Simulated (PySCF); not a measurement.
The numbers below are computed, except where a source is named.
GaSi2H9N3O2(-)

The system: GaSi2H9N3O2(-), a molecule drawn as a unit of a network glass or zeolite (built as: Ga Si Si, H ends, N bridges); charge -1, singlet. The structure, one conformer, was relaxed in the gas phase by PBE0-D3(BJ)/def2-SVP. No frequency run checks that it is a minimum.

SMILES: [OH][Ga-]1([OH])[NH][SiH2]N[SiH2][NH]1

```tsv
atom	x (Å)	y (Å)	z (Å)
O1	1.261	-1.613	-2.117
Ga2	0.442	-1.245	-0.507
O3	0.379	-2.906	0.312
N4	1.452	0.026	0.524
Si5	0.877	1.537	1.056
N6	-0.872	1.498	1.181
Si7	-1.823	1.024	-0.213
N8	-1.308	-0.499	-0.771
H9	1.458	-2.554	-2.110
H10	-0.030	-2.812	1.177
H11	2.455	-0.100	0.416
H12	1.203	2.715	0.167
H13	1.405	1.936	2.419
H14	-1.177	1.018	2.026
H15	-1.705	2.162	-1.200
H16	-3.276	1.047	0.218
H17	-1.786	-0.909	-1.569
```

Shieldings: GIAO PBE0/aug-pcSseg-1.  Core levels by delta-SCF with SCAN, aug-pcX-2 on the ionised atom and aug-pcseg-1 elsewhere, spin-free X2C (2p3/2 is the spin-free 2p value less a third of a first-order spin-orbit splitting); from the vacuum level, for chosen atoms.

(1) Give the NMR and core-level values of the distinct atoms.

(2) By CAM-B3LYP/def2-SVPD (TDDFT singlets, Tamm-Dancoff triplets, ionisation by delta-SCF), where does absorption start, and what does vertical ionisation take?

## Answers

(1) 
```json
{"atoms": "O1", "bonded to": "1 Ga + 1 H", "σ (ppm)": "313.7", "δ (ppm)": "-", "core level (eV)": "1s 532.53"}
{"atoms": "Ga2", "bonded to": "2 N + 2 O", "σ (ppm)": "1501.0", "δ (ppm)": "-", "core level (eV)": "-"}
{"atoms": "O3", "bonded to": "1 Ga + 1 H", "σ (ppm)": "299.6", "δ (ppm)": "-", "core level (eV)": "1s 532.50"}
{"atoms": "N4 N8", "bonded to": "1 Ga + 1 Si + 1 H", "σ (ppm)": "222.6", "δ (ppm)": "-", "core level (eV)": "1s 399.01"}
{"atoms": "Si5 Si7", "bonded to": "2 N + 2 H", "σ (ppm)": "386.3", "δ (ppm)": "-", "core level (eV)": "2p3/2 102.81"}
{"atoms": "N6", "bonded to": "2 Si + 1 H", "σ (ppm)": "218.0", "δ (ppm)": "-", "core level (eV)": "1s 400.08"}
{"atoms": "H9", "bonded to": "1 O", "σ (ppm)": "32.75", "δ (ppm)": "-", "core level (eV)": "-"}
{"atoms": "H10", "bonded to": "1 O", "σ (ppm)": "33.18", "δ (ppm)": "-", "core level (eV)": "-"}
{"atoms": "H11 H17", "bonded to": "1 N", "σ (ppm)": "32.40", "δ (ppm)": "-", "core level (eV)": "-"}
{"atoms": "H12 H15", "bonded to": "1 Si", "σ (ppm)": "25.78", "δ (ppm)": "-", "core level (eV)": "-"}
{"atoms": "H13 H16", "bonded to": "1 Si", "σ (ppm)": "25.89", "δ (ppm)": "-", "core level (eV)": "-"}
{"atoms": "H14", "bonded to": "1 N", "σ (ppm)": "30.35", "δ (ppm)": "-", "core level (eV)": "-"}
```

Values are those of this one static structure; atoms that internal rotation interchanges would show their mean in an NMR spectrum.

(2) The lowest singlet lies at 5.35 eV (f 0.002), the strongest of the first 6 at 6.19 eV (f 0.097), the lowest triplet at 5.17 eV; vertical ionisation takes 4.67 eV.

Shieldings and excitations lack spin-orbit coupling, which matters at and next to atoms heavier than Zn. Excited states of gas-phase anions may lie above the detachment limit and hang on the basis.

Run times: 3 timed runs behind this (inputs of 17 atoms) took 77 s to 7.9 min of wall time each, on one thread of Arm Neoverse V2. Among them: PBE0/aug-pcSseg-1 NMR shielding, 77 s; TDDFT CAM-B3LYP/def2-SVPD, 7.9 min. The times give a sense of scale, and aren't a controlled comparison. The hosts were shared, so the times are rough.
